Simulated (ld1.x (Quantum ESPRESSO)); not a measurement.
Building the TM potential for polonium (Po) (PBEsol, fully relativistic).

Input for ld1.x (Quantum ESPRESSO) 7.5:

```
&input
   title='Po', zed=84., rel=2, dft='PBESOL', iswitch=3,
   config='[Xe] 4f14 5d10 6s1 6p5', rel_dist='average',
   nld=5, rlderiv=2.65, eminld=-5.0, emaxld=5.0, deld=0.02
 /
 &inputp
   pseudotype=2, tm=.true., lloc=0,
   nlcc=.false.,
   file_pseudopw='Po.UPF', file_wfcaegen='ae.wfc', file_wfcncgen='nc.wfc', file_beta='beta', file_chi='chi'
 /
3
6P  2  1   5.00   0.00  2.45  2.45  0.0
5D  3  2  10.00   0.00  1.10  1.10  0.0
6S  1  0   1.00   0.00  1.40  1.40  0.0
 &test
   configts(1)='5d10 6s1 6p5'
 /
```

Command:

```bash
ld1.x < Po.in > Po.out
```

The program printed (shortened: banner, matrices, multipoles, cross overlaps and the repeated all-electron block are left out):

```
Program LD1 v.7.5
     --------------------------- All-electron run ----------------------------

     Po
     dirac relativistic calculation

     atomic number is 84.00
     dft =PBESOL   lsd =0 sic =0 latt =0  beta=0.20 tr2=1.0E-14
     Exchange-correlation= PBESOL
                           (   1   4  10   8   0   0   0)
     mesh =1283 r(mesh) =  98.90732 a.u. xmin = -7.00 dx = 0.01250
     1 Ry =  13.60569312 eV, c = 137.03599908

     n l j   nl                  e(Ry)          e(Ha)          e(eV)
     Spin orbit split results
     1 0 0.5 1S 1( 2.00)     -6841.5964     -3420.7982    -93084.6608
     2 0 0.5 2S 1( 2.00)     -1233.7309      -616.8655    -16785.7641
     2 1 0.5 2P 1( 2.00)     -1185.7980      -592.8990    -16133.6042
     2 1 1.5 2P 1( 4.00)     -1005.3056      -502.6528    -13677.8789
     3 0 0.5 3S 1( 2.00)      -299.4493      -149.7247     -4074.2156
     3 1 0.5 3P 1( 2.00)      -277.7973      -138.8987     -3779.6248
     3 1 1.5 3P 1( 4.00)      -237.2481      -118.6241     -3227.9249
     4 0 0.5 4S 1( 2.00)       -69.6952       -34.8476      -948.2513
     4 1 0.5 4P 1( 2.00)       -60.2469       -30.1235      -819.7009
     4 1 1.5 4P 1( 4.00)       -50.1797       -25.0898      -682.7295
     3 2 1.5 3D 1( 4.00)      -201.9396      -100.9698     -2747.5279
     3 2 2.5 3D 1( 6.00)      -193.3772       -96.6886     -2631.0313
     5 0 0.5 5S 1( 2.00)       -12.7073        -6.3537      -172.8916
     5 1 0.5 5P 1( 2.00)        -9.3792        -4.6896      -127.6104
     5 1 1.5 5P 1( 4.00)        -7.3766        -3.6883      -100.3641
     4 2 1.5 4D 1( 4.00)       -34.8561       -17.4281      -474.2418
     4 2 2.5 4D 1( 6.00)       -32.9782       -16.4891      -448.6910
     4 3 2.5 4F 1( 6.00)       -13.0415        -6.5208      -177.4393
     4 3 3.5 4F 1( 8.00)       -12.6021        -6.3011      -171.4609
     5 2 1.5 5D 1( 4.00)        -2.6913        -1.3457       -36.6172
     5 2 2.5 5D 1( 6.00)        -2.4364        -1.2182       -33.1491
     6 0 0.5 6S 1( 1.00)        -1.3099        -0.6550       -17.8224
     6 1 0.5 6P 1( 1.67)        -0.6020        -0.3010        -8.1905
     6 1 1.5 6P 1( 3.33)        -0.4115        -0.2057        -5.5986
     Averaged results
     1 0     1S 1( 2.00)     -6841.5964     -3420.7982    -93084.6608
     2 0     2S 1( 2.00)     -1233.7309      -616.8655    -16785.7641
     2 1     2P 1( 6.00)     -1065.4697      -532.7349    -14496.4540
     3 0     3S 1( 2.00)      -299.4493      -149.7247     -4074.2156
     3 1     3P 1( 6.00)      -250.7645      -125.3823     -3411.8249
     4 0     4S 1( 2.00)       -69.6952       -34.8476      -948.2513
     4 1     4P 1( 6.00)       -53.5354       -26.7677      -728.3867
     3 2     3D 1(10.00)      -196.8022       -98.4011     -2677.6300
     5 0     5S 1( 2.00)       -12.7073        -6.3537      -172.8916
     5 1     5P 1( 6.00)        -8.0441        -4.0221      -109.4462
     4 2     4D 1(10.00)       -33.7294       -16.8647      -458.9113
     4 3     4F 1(14.00)       -12.7905        -6.3952      -174.0230
     5 2     5D 1(10.00)        -2.5384        -1.2692       -34.5363
     6 0     6S 1( 1.00)        -1.3099        -0.6550       -17.8224
     6 1     6P 1( 5.00)        -0.4750        -0.2375        -6.4626

     final scf error:  4.1E-15 reached in  28 iterations

     Etot =  -44482.974337 Ry,  -22241.487169 Ha, -605221.698031 eV

     Ekin =   52281.199587 Ry,   26140.599794 Ha,  711321.957686 eV
     Encl = -113004.867373 Ry,  -56502.433687 Ha,-1537509.546887 eV
     Eh   =   17042.950026 Ry,    8521.475013 Ha,  231881.147961 eV
     Exc  =    -802.256577 Ry,    -401.128288 Ha,  -10915.256792 eV

     normalization and overlap integrals

     s(1S/1S) =  1.000000  <r> =   0.0155  <r2> =    0.0003  r(max) =   0.0095
     s(2S/2S) =  1.000000  <r> =   0.0647  <r2> =    0.0050  r(max) =   0.0554
     s(2P/2P) =  1.000000  <r> =   0.0529  <r2> =    0.0035  r(max) =   0.0410
     s(2P/2P) =  1.000000  <r> =   0.0621  <r2> =    0.0047  r(max) =   0.0483
     s(3S/3S) =  1.000000  <r> =   0.1681  <r2> =    0.0325  r(max) =   0.1563
     s(3P/3P) =  1.000000  <r> =   0.1587  <r2> =    0.0295  r(max) =   0.1450
     s(3P/3P) =  1.000000  <r> =   0.1754  <r2> =    0.0357  r(max) =   0.1603
     s(4S/4S) =  1.000000  <r> =   0.3700  <r2> =    0.1547  r(max) =   0.3479
     s(4P/4P) =  1.000000  <r> =   0.3705  <r2> =    0.1563  r(max) =   0.3479
     s(4P/4P) =  1.000000  <r> =   0.4054  <r2> =    0.1868  r(max) =   0.3797
     s(3D/3D) =  1.000000  <r> =   0.1521  <r2> =    0.0272  r(max) =   0.1248
     s(3D/3D) =  1.000000  <r> =   0.1572  <r2> =    0.0289  r(max) =   0.1296
     s(5S/5S) =  1.000000  <r> =   0.8097  <r2> =    0.7342  r(max) =   0.7552
     s(5P/5P) =  1.000000  <r> =   0.8589  <r2> =    0.8308  r(max) =   0.7840
     s(5P/5P) =  1.000000  <r> =   0.9465  <r2> =    1.0091  r(max) =   0.8665
     s(4D/4D) =  1.000000  <r> =   0.4080  <r2> =    0.1922  r(max) =   0.3703
     s(4D/4D) =  1.000000  <r> =   0.4191  <r2> =    0.2026  r(max) =   0.3797
     s(4F/4F) =  1.000000  <r> =   0.4262  <r2> =    0.2162  r(max) =   0.3309
     s(4F/4F) =  1.000000  <r> =   0.4322  <r2> =    0.2223  r(max) =   0.3351
     s(5D/5D) =  1.000000  <r> =   1.1498  <r2> =    1.5221  r(max) =   0.9818
     s(5D/5D) =  1.000000  <r> =   1.1894  <r2> =    1.6307  r(max) =   1.0067
     s(6S/6S) =  1.000000  <r> =   2.0371  <r2> =    4.6834  r(max) =   1.7890
     s(6P/6P) =  1.000000  <r> =   2.4864  <r2> =    7.0860  r(max) =   2.0786
     s(6P/6P) =  1.000000  <r> =   2.8657  <r2> =    9.4534  r(max) =   2.3553

     ------------------------ End of All-electron run ------------------------

     --------------------- Generating NC pseudopotential ---------------------

      Generating local pot.: lloc=0, matching radius rcloc =   1.4000

     Fully relativistic calculation: |psi|^2

     Wfc 6P LC norm =  0.99991086 SC norm =  0.00008876 missing  0.00000038

     Wfc 6P LC norm =  0.99993411 SC norm =  0.00006118 missing  0.00000471

     Wfc 5D LC norm =  0.99959577 SC norm =  0.00040421 missing  0.00000002

     Wfc 5D LC norm =  0.99962026 SC norm =  0.00037957 missing  0.00000017

      Wfc   6P  rcut= 2.445  Using Troullier-Martins method

      Wfc   6P  rcut= 2.445  Using Troullier-Martins method

      Wfc   5D  rcut= 1.099  Using Troullier-Martins method

      Wfc   5D  rcut= 1.099  Using Troullier-Martins method

     ------------------- End of pseudopotential generation -------------------

     Computing logarithmic derivative in   2.65237
     Message from routine run_pseudo:
     Warning: convergence not achieved
     Computing logarithmic derivative in   2.65237
     Computing the partial wave expansion
       no projector for channel:   0
     R is outside the sphere for l=    1 j= 0.50
     R is outside the sphere for l=    1 j= 1.50
     R is outside the sphere for l=    2 j= 1.50
     R is outside the sphere for l=    2 j= 2.50

     ---------------------- Testing the pseudopotential ----------------------

     Po
     dirac relativistic calculation

     atomic number is 84.00   valence charge is 16.00
     dft =PBESOL   lsd =0 sic =0 latt =0  beta=0.20 tr2=1.0E-14
     mesh =1283 r(mesh) =  98.90732 xmin = -7.00 dx = 0.01250

     n l  j  nl             e AE (Ry)       e PS (Ry)    De AE-PS (Ry)
     3 2 1.5 5D   1( 4.00)       -2.69131       -2.69115       -0.00017
     3 2 2.5 5D   1( 6.00)       -2.43641       -2.43653        0.00012
     1 0 0.5 6S   1( 1.00)       -1.30992       -1.30991       -0.00002
     2 1 0.5 6P   1( 1.67)       -0.60199       -0.60199       -0.00000
     2 1 1.5 6P   1( 3.33)       -0.41149       -0.41149        0.00000

     eps = 1.1E-12  iter =201

     Etot =  -44482.974337 Ry,  -22241.487169 Ha, -605221.698031 eV
     Etotps =  -163.680979 Ry,     -81.840490 Ha,   -2226.993171 eV

     Ekin =      88.342533 Ry,      44.171267 Ha,    1201.961397 eV
     Encl =    -242.445286 Ry,    -121.222643 Ha,   -3298.636155 eV
     Ehrt =     139.899760 Ry,      69.949880 Ha,    1903.433196 eV
     Ecxc =     -17.184571 Ry,      -8.592285 Ha,    -233.807996 eV
     Epseu=    -132.293416 Ry,     -66.146708 Ha,   -1799.943614 eV

     ---------------------- End of pseudopotential test ----------------------
```

Generation and configuration tests took about 4.8 s on one core of a shared server CPU.

Transferability test of the new file with ld1.x, input:

```
&input
   title='Po', zed=84., rel=2, dft='PBESOL', iswitch=2,
   config='[Xe] 4f14 5d10 6s1 6p5', rel_dist='average'
 /
 &test
   file_pseudo='Po.UPF', nconf=8,
   configts(1)='5d10 6s1 6p5',
   configts(2)='5d10 6s2 6p4',
   configts(3)='5d10 6s2 6p3',
   configts(4)='5d10 6s2 6p2',
   configts(5)='5d10 6s2 6p0',
   configts(6)='5d10 6s2 6p3.5',
   configts(7)='5d10 6s2 6p1',
   configts(8)='5d10 6s1 6p4'
 /
```

```bash
ld1.x < Po.test.in > Po.test.out
```

Pseudopotential blocks of its output, shortened (energy terms left out; the distinct warnings before each block abridged to one line each):

```
     Warning: convergence not achieved
     ---------------------- Testing the pseudopotential ----------------------

     n l  j  nl             e AE (Ry)       e PS (Ry)    De AE-PS (Ry)
     3 2 1.5 5D   1( 4.00)       -2.69131       -2.69115       -0.00017
     3 2 2.5 5D   1( 6.00)       -2.43641       -2.43653        0.00012
     1 0 0.5 6S   1( 1.00)       -1.30992       -1.30991       -0.00002
     2 1 0.5 6P   1( 1.67)       -0.60199       -0.60199       -0.00000
     2 1 1.5 6P   1( 3.33)       -0.41149       -0.41149        0.00000

     eps = 1.9E-14  iter =201

     Etot =  -44482.974337 Ry,  -22241.487169 Ha, -605221.698031 eV
     Etotps =  -163.680979 Ry,     -81.840490 Ha,   -2226.993171 eV

     ---------------------- End of pseudopotential test ----------------------

          Warning: convergence not achieved
     ---------------------- Testing the pseudopotential ----------------------

     n l  j  nl             e AE (Ry)       e PS (Ry)    De AE-PS (Ry)
     3 2 1.5 5D   1( 4.00)       -2.57762       -2.56867       -0.00895  !
     3 2 2.5 5D   1( 6.00)       -2.32428       -2.31640       -0.00787  !
     1 0 0.5 6S   1( 2.00)       -1.23929       -1.24111        0.00182
     2 1 0.5 6P   1( 1.33)       -0.54755       -0.54749       -0.00006
     2 1 1.5 6P   1( 2.67)       -0.36799       -0.36837        0.00038

     eps = 2.6E-11  iter =201

     Etot =  -44483.797656 Ry,  -22241.898828 Ha, -605232.899857 eV
     Etotps =  -164.505075 Ry,     -82.252537 Ha,   -2238.205565 eV
     dEtot_ae =      -0.823319 Ry
     dEtot_ps =      -0.824096 Ry,   Delta E=       0.000777 Ry

     ---------------------- End of pseudopotential test ----------------------

          Warning: convergence not achieved
     ---------------------- Testing the pseudopotential ----------------------

     n l  j  nl             e AE (Ry)       e PS (Ry)    De AE-PS (Ry)
     3 2 1.5 5D   1( 4.00)       -3.20880       -3.19501       -0.01379  !
     3 2 2.5 5D   1( 6.00)       -2.95474       -2.94238       -0.01236  !
     1 0 0.5 6S   1( 2.00)       -1.83444       -1.83591        0.00146
     2 1 0.5 6P   1( 1.00)       -1.10906       -1.10879       -0.00027
     2 1 1.5 6P   1( 2.00)       -0.90054       -0.90091        0.00037

     eps = 1.1E-11  iter =201

     Etot =  -44483.104913 Ry,  -22241.552456 Ha, -605223.474599 eV
     Etotps =  -163.812111 Ry,     -81.906056 Ha,   -2228.777313 eV
     dEtot_ae =      -0.130575 Ry
     dEtot_ps =      -0.131132 Ry,   Delta E=       0.000557 Ry

     ---------------------- End of pseudopotential test ----------------------

          Warning: convergence not achieved
     ---------------------- Testing the pseudopotential ----------------------

     n l  j  nl             e AE (Ry)       e PS (Ry)    De AE-PS (Ry)
     3 2 1.5 5D   1( 4.00)       -3.92648       -3.90468       -0.02179  !
     3 2 2.5 5D   1( 6.00)       -3.67114       -3.65136       -0.01978  !
     1 0 0.5 6S   1( 2.00)       -2.49773       -2.49846        0.00073
     2 1 0.5 6P   1( 0.67)       -1.73432       -1.73349       -0.00083
     2 1 1.5 6P   1( 1.33)       -1.49501       -1.49520        0.00019

     eps = 2.7E-13  iter =201

     Etot =  -44481.836877 Ry,  -22240.918439 Ha, -605206.222096 eV
     Etotps =  -162.544053 Ry,     -81.272026 Ha,   -2211.524503 eV
     dEtot_ae =       1.137460 Ry
     dEtot_ps =       1.136926 Ry,   Delta E=       0.000534 Ry

     ---------------------- End of pseudopotential test ----------------------

          ---------------------- Testing the pseudopotential ----------------------

     n l  j  nl             e AE (Ry)       e PS (Ry)    De AE-PS (Ry)
     3 2 1.5 5D   1( 4.00)       -5.55348       -5.50509       -0.04839  !
     3 2 2.5 5D   1( 6.00)       -5.29376       -5.24922       -0.04453  !
     1 0 0.5 6S   1( 2.00)       -3.96177       -3.95959       -0.00218
     2 1 0.5 6P   1( 0.00)       -3.11496       -3.11098       -0.00398
     2 1 1.5 6P   1( 0.00)       -2.80910       -2.80787       -0.00123

     eps = 6.5E-15  iter = 80

     Etot =  -44477.374552 Ry,  -22238.687276 Ha, -605145.509069 eV
     Etotps =  -158.083527 Ry,     -79.041763 Ha,   -2150.835952 eV
     dEtot_ae =       5.599785 Ry
     dEtot_ps =       5.597452 Ry,   Delta E=       0.002333 Ry

     ---------------------- End of pseudopotential test ----------------------

          ---------------------- Testing the pseudopotential ----------------------

     n l  j  nl             e AE (Ry)       e PS (Ry)    De AE-PS (Ry)
     3 2 1.5 5D   1( 4.00)       -2.88066       -2.86969       -0.01097  !
     3 2 2.5 5D   1( 6.00)       -2.62703       -2.61728       -0.00975  !
     1 0 0.5 6S   1( 2.00)       -1.52668       -1.52837        0.00169
     2 1 0.5 6P   1( 1.17)       -0.81885       -0.81872       -0.00013
     2 1 1.5 6P   1( 2.33)       -0.62506       -0.62546        0.00040

     eps = 6.4E-15  iter =122

     Etot =  -44483.519142 Ry,  -22241.759571 Ha, -605229.110478 eV
     Etotps =  -164.226439 Ry,     -82.113219 Ha,   -2234.414531 eV
     dEtot_ae =      -0.544805 Ry
     dEtot_ps =      -0.545460 Ry,   Delta E=       0.000655 Ry

     ---------------------- End of pseudopotential test ----------------------

          Warning: convergence not achieved
     ---------------------- Testing the pseudopotential ----------------------

     n l  j  nl             e AE (Ry)       e PS (Ry)    De AE-PS (Ry)
     3 2 1.5 5D   1( 4.00)       -4.71176       -4.67860       -0.03316  !
     3 2 2.5 5D   1( 6.00)       -4.45455       -4.42421       -0.03034  !
     1 0 0.5 6S   1( 2.00)       -3.21067       -3.21028       -0.00039
     2 1 0.5 6P   1( 0.33)       -2.40649       -2.40461       -0.00188
     2 1 1.5 6P   1( 0.67)       -2.13471       -2.13449       -0.00023

     eps = 4.2E-13  iter =201

     Etot =  -44479.940136 Ry,  -22239.970068 Ha, -605180.415624 eV
     Etotps =  -160.647743 Ry,     -80.323872 Ha,   -2185.723893 eV
     dEtot_ae =       3.034201 Ry
     dEtot_ps =       3.033236 Ry,   Delta E=       0.000965 Ry

     ---------------------- End of pseudopotential test ----------------------

          Warning: convergence not achieved
     ---------------------- Testing the pseudopotential ----------------------

     n l  j  nl             e AE (Ry)       e PS (Ry)    De AE-PS (Ry)
     3 2 1.5 5D   1( 4.00)       -3.32585       -3.32182       -0.00404
     3 2 2.5 5D   1( 6.00)       -3.07020       -3.06671       -0.00349
     1 0 0.5 6S   1( 1.00)       -1.90885       -1.90816       -0.00069
     2 1 0.5 6P   1( 1.33)       -1.16964       -1.16930       -0.00034
     2 1 1.5 6P   1( 2.67)       -0.95186       -0.95166       -0.00020

     eps = 1.0E-11  iter =201

     Etot =  -44482.230450 Ry,  -22241.115225 Ha, -605211.576935 eV
     Etotps =  -162.937195 Ry,     -81.468598 Ha,   -2216.873479 eV
     dEtot_ae =       0.743887 Ry
     dEtot_ps =       0.743784 Ry,   Delta E=       0.000103 Ry

     ---------------------- End of pseudopotential test ----------------------
```
